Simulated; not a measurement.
A nudged elastic band was laid between two geometries of BF2H + H2S (7 atoms, charge 0, multiplicity 1).

Theory: RKS PBE-D4/def2-SVP.

```json
{
 "movable images": "9",
 "climbing image": "yes",
 "spring": "5.0 eV/Å²",
 "optimiser": "quadratic models (default)",
 "start path": "through a guess of the saddle point",
 "force threshold": "0.03 eV/Å",
 "iteration limit": "60",
 "end points": "relaxed"
}
```

Initial state:

```xyz
7
Properties=species:S:1:pos:R:3
B 0.041 0.315 0.017
H 0.623 0.871 0.923
F 0.684 -0.043 -1.096
F -1.295 0.269 -0.011
S 0.266 -2.232 1.249
H 0.237 -2.781 0.003
H -1.094 -2.236 1.328
```

Final state:

```xyz
7
Properties=species:S:1:pos:R:3
B 0.094 -0.650 -0.667
H -0.395 0.265 2.532
F 1.017 0.233 -1.037
F -1.187 -0.292 -0.724
S 0.618 -2.297 -0.114
H -0.652 -2.727 0.125
H -0.030 -0.370 2.299
```

Which bonds break or form, and what moves?

Bonds broken: B1–H2, S5–H7. Bonds formed: B1–S5, H2–H7. BF2H + H2S becomes BF2HS + H2.

Give the energies along the band, and the barrier.

The forces met the threshold. The highest image is number 7 of 0 to 10, 22.0 kcal/mol above the first end and 29.9 kcal/mol above the last; the last end lies 7.9 kcal/mol below the first. A vibrational analysis at the climbing image gives one clearly imaginary mode, 884i cm⁻¹: a first-order saddle point. The orbitals stay closed-shell, which can raise the energy where a bond breaks towards radicals; this wasn't checked here.

| image | path coordinate (Å) | energy (kcal/mol) | B1–H2 (Å) | S5–H7 (Å) | B1–S5 (Å) |
| --- | --- | --- | --- | --- | --- |
| 0 | 0.00 | 0.0 | 1.21 | 1.36 | 2.84 |
| 1 | 0.62 | 0.1 | 1.21 | 1.36 | 2.82 |
| 2 | 1.24 | 0.3 | 1.21 | 1.36 | 2.82 |
| 3 | 1.86 | 0.4 | 1.21 | 1.36 | 2.85 |
| 4 | 2.48 | 0.6 | 1.21 | 1.36 | 2.89 |
| 5 | 3.10 | 1.7 | 1.22 | 1.36 | 2.78 |
| 6 | 3.73 | 7.4 | 1.23 | 1.38 | 2.54 |
| 7 | 4.35 | 22.0 | 1.36 | 1.67 | 2.08 |
| 8 | 5.09 | 0.5 | 2.03 | 2.33 | 1.85 |
| 9 | 5.83 | -7.1 | 2.68 | 2.88 | 1.82 |
| 10 | 6.57 | -7.9 | 3.36 | 3.15 | 1.81 |

What is the geometry of the highest image?


```xyz
7
Properties=species:S:1:pos:R:3:forces:R:3
B -0.045 -0.265 0.044 0.00 0.00 0.00
H -0.195 0.065 1.358 0.00 0.00 0.00
F 0.984 0.452 -0.454 0.00 0.00 0.00
F -1.261 -0.206 -0.542 0.00 0.00 0.00
S 0.563 -2.232 0.321 0.00 0.00 0.00
H -0.721 -2.687 0.369 0.00 0.00 0.00
H 0.139 -0.965 1.318 0.00 0.00 0.00
```

What are the harmonic wavenumbers there?

884i, 219, 295, 324, 498, 656, 758, 873, 1023, 1173, 1242, 1360, 1631, 1976, 2621 cm⁻¹.

The band took 33 iterations and of the order of 7 core-minutes.

Run time: 6.5 min on 1 thread of Arm Neoverse V2, on a shared host, peak memory 0.15 GiB.
